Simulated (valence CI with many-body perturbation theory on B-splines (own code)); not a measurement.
Sg25+: electric-dipole lines

Method: valence CI with perturbative core correlation (CI+MBPT): three valence electrons over a frozen Dirac-Fock core [Xe] 4f14 5d10, a basis of 8 s, 8 p, 9 d, 9 f, 6 g, 3 h, 2 i functions for each j, with the one-electron correlation potential Σ1, the two-electron term Σ2, the three-electron term Σ3, Breit, model QED; selected CI, second order for the rest (own B-spline code, finite nucleus).

No measured levels were compared; by estimate terms of the open shell hold to a few per cent of their energy, and close levels can change places; configurations with another count of f electrons can be misplaced by thousands of cm⁻¹. Core correlation moves these levels by up to 13000 cm⁻¹, and in measured spectra 5 to 20 % of such shifts remained as error; rates that hang on mixing are uncertain with them. The start configuration was taken from a lighter ion of the sequence.

Lines 1 to 50 of 222 in falling wavelength, among levels below 194420 cm⁻¹, chosen from the strongest by gf and those to the six lowest levels. Wavelengths and rates use the calculated energies, so an error of 2000 cm⁻¹ moves a line at 2405 nm by 48 % and its rate by three times that or more. Electric multipoles are in the length gauge, E1 and E2 with the static RPA response of the core. Weak lines are less certain than strong ones. Lines between different terms over intervals too small for the method are left out, as are lines whose strength nearly cancels. The highest levels of a list are the least certain.

Levels are named by their leading jj configuration (3d3/2^4 stands for four electrons in 3d with j = 3/2), which in mixed levels can hold well under half, so a name can repeat and another be missing. Letters in brackets count levels of one name in rising energy.

```csv
λ vac (nm),Upper,Lower,A (s⁻¹),S (a.u.)
2405,(5f5/2^2 5f7/2) J=3/2 [a],(5f5/2 5f7/2 6s) J=3/2 [b],3.02e+01,8.28e-04
2029,(5f5/2^2 6s) J=7/2,(5f5/2 6s^2) J=5/2,1.82e+00,6.02e-05
1341,(5f5/2^2 5f7/2) J=11/2 [b],(5f7/2^2 6s) J=13/2,5.26e+01,7.51e-04
1258,(5f5/2 5f7/2 6s) J=9/2 [a],(5f7/2 6s^2) J=7/2,6.22e+01,6.11e-04
1153,(5f5/2 5f7/2^2) J=13/2 [a],(5f7/2^2 6s) J=11/2,1.23e+02,1.30e-03
1029,(5f5/2^2 5f7/2) J=13/2,(5f5/2 5f7/2 6s) J=11/2 [b],5.86e+01,4.41e-04
797.0,(5f5/2 5f7/2^2) J=5/2 [a],(5f7/2^2 6s) J=3/2,5.87e+02,8.80e-04
725.8,(5f5/2^2 5f7/2) J=3/2 [b],(5f5/2 5f7/2 6s) J=1/2,6.72e+02,5.08e-04
720.1,(5f7/2^2 6s) J=13/2,(5f5/2^2 5f7/2) J=13/2,1.90e+02,4.91e-04
713.1,(5f5/2^2 5f7/2) J=3/2 [a],(5f5/2 5f7/2 6s) J=5/2 [b],1.30e+03,9.28e-04
682.9,(5f5/2 5f7/2^2) J=3/2 [a],(5f7/2^2 6s) J=5/2,1.43e+03,9.01e-04
653.3,(5f5/2 5f7/2 6s) J=11/2 [a],(5f5/2^3) J=9/2,9.52e+00,1.57e-05
628.4,(5f5/2^2 5f7/2) J=7/2 [a],(5f5/2 5f7/2 6s) J=5/2 [b],2.73e+02,2.68e-04
585.8,(5f5/2 5f7/2^2) J=13/2 [a],(5f7/2^2 6s) J=13/2,4.65e+02,6.46e-04
583.4,(5f5/2 5f7/2 6s) J=9/2 [b],(5f7/2 6s^2) J=7/2,4.61e+02,4.52e-04
537.9,(5f5/2 5f7/2 6s) J=9/2 [a],(5f5/2^3) J=9/2,3.77e+00,2.89e-06
529.9,(5f5/2^2 6s) J=3/2,(5f5/2 6s^2) J=5/2,1.38e+03,4.04e-04
518.0,(5f7/2^2 6s) J=1/2,(5f5/2 5f7/2^2) J=1/2,4.60e+03,6.32e-04
514.7,(5f5/2^2 5f7/2) J=13/2,(5f5/2 5f7/2 6s) J=13/2,2.30e+02,2.16e-04
509.7,(5f5/2^2 5f7/2) J=11/2 [a],(5f5/2 5f7/2 6s) J=9/2 [a],2.37e+02,1.86e-04
508.9,(5f5/2^2 5f7/2) J=9/2 [a],(5f5/2 5f7/2 6s) J=7/2 [b],1.18e+03,7.66e-04
500.6,(5f5/2 5f7/2^2) J=9/2 [a],(5f7/2^2 6s) J=7/2,1.22e+03,7.57e-04
492.2,(5f5/2 5f7/2 6s) J=7/2 [a],(5f5/2^3) J=9/2,2.48e+02,1.17e-04
485.2,(5f7/2 6s^2) J=7/2,(5f5/2^2 6s) J=5/2,2.27e+02,1.02e-04
468.5,(5f5/2 5f7/2 6s) J=7/2 [b],(5f7/2 6s^2) J=7/2,9.57e+02,3.89e-04
456.3,(5f5/2 5f7/2^2) J=5/2 [a],(5f7/2^2 6s) J=5/2,3.67e+03,1.03e-03
454.7,(5f5/2^3) J=9/2,(5f5/2^2 6s) J=9/2,5.64e+02,2.62e-04
449.1,(5f7/2^2 6s) J=3/2,(5f5/2^2 5f7/2) J=5/2 [b],2.96e+03,5.29e-04
448.9,(5f7/2^2 6s) J=11/2,(5f5/2^2 5f7/2) J=13/2,1.55e+03,8.32e-04
425.9,(5f5/2^2 5f7/2) J=5/2 [b],(5f5/2 5f7/2 6s) J=3/2 [b],1.43e+03,3.28e-04
419.3,(5f5/2^2 5f7/2) J=9/2 [a],(5f5/2 5f7/2 6s) J=9/2 [b],1.48e+03,5.38e-04
414.9,(5f5/2 5f7/2^2) J=11/2 [a],(5f7/2^2 6s) J=11/2,2.20e+03,9.31e-04
396.7,(5f5/2^2 6s) J=5/2,(5f5/2 6s^2) J=5/2,2.00e+03,3.69e-04
370.9,(5f5/2^2 5f7/2) J=5/2 [a],(5f5/2 5f7/2 6s) J=7/2 [b],1.38e+03,2.08e-04
359.9,(5f5/2 5f7/2 6s) J=9/2 [b],(5f5/2^3) J=9/2,2.10e+03,4.83e-04
357.2,(5f7/2^2 6s) J=7/2,(5f5/2^2 5f7/2) J=9/2 [a],2.87e+03,5.16e-04
344.1,(5f5/2^2 5f7/2) J=7/2 [a],(5f5/2 5f7/2 6s) J=7/2 [b],9.68e+02,1.56e-04
333.6,(5f5/2^2 5f7/2) J=3/2 [a],(5f5/2 5f7/2 6s) J=5/2 [a],2.33e+03,1.71e-04
330.6,(5f5/2^3) J=9/2,(5f5/2^2 6s) J=7/2,5.97e+02,1.06e-04
330.2,(5f5/2 5f7/2^2) J=9/2 [a],(5f7/2^2 6s) J=9/2,3.59e+03,6.38e-04
324.6,(5f5/2 5f7/2^2) J=5/2 [b],(5f7/2^2 6s) J=3/2,3.33e+03,3.37e-04
321.9,(5f5/2^2 5f7/2) J=11/2 [b],(5f5/2 5f7/2 6s) J=11/2 [b],1.15e+04,2.28e-03
319.3,(5f5/2^2 5f7/2) J=9/2 [a],(5f5/2 5f7/2 6s) J=7/2 [a],9.64e+02,1.55e-04
316.1,(5f5/2^2 5f7/2) J=15/2,(5f5/2 5f7/2 6s) J=13/2,6.77e+02,1.69e-04
313.9,(5f5/2^2 5f7/2) J=7/2 [a],(5f5/2 5f7/2 6s) J=5/2 [a],7.05e+03,8.60e-04
312.7,(5f5/2 5f7/2 6s) J=7/2 [b],(5f5/2^3) J=9/2,3.96e+03,4.78e-04
308.9,(5f5/2 5f7/2 6s) J=3/2 [b],(5f5/2^3) J=3/2,5.76e+03,3.35e-04
308.4,(5f7/2^2 6s) J=5/2,(5f5/2^2 5f7/2) J=5/2 [a],1.55e+03,1.34e-04
307.8,(5f5/2 5f7/2^2) J=11/2 [a],(5f7/2^2 6s) J=13/2,3.08e+03,5.31e-04
306.8,(5f5/2^3) J=3/2,(5f5/2^2 6s) J=5/2,2.71e+04,1.54e-03
```

Cost: the run behind this took 3 min of wall time on one thread of Arm Neoverse V1. The host was shared with other jobs.
